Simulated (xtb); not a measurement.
The xtb input:
```
$ xtb mol.xyz --gfn 2 --chrg -1 --vomega --json

# file mol.xyz
5

C      0.12287813     0.40730308    -0.00331883
C      1.24949282    -0.26376349    -0.03891045
F     -1.12740689    -0.31305432     0.03446280
H     -0.19677651     1.48659008     0.00782128
H      2.10921281     0.46966118    -0.06461080
```

**Question.** What does this run give for the vertical electron affinity (with the method's empirical shift), vertical ionisation energy (with the method's empirical shift)?

**Answer.** 
```json
{
 "vertical electron affinity (with the method's empirical shift)": "-11.99 eV",
 "vertical ionisation energy (with the method's empirical shift)": "1.53 eV"
}
```

The run starts from the anion, so the electron affinity is for forming a dianion. So small a dianion is unbound in the gas phase: the extra electron would leave, and only the method's minimal basis holds it on the molecule. The large negative value is therefore an artefact, not a physical electron affinity.
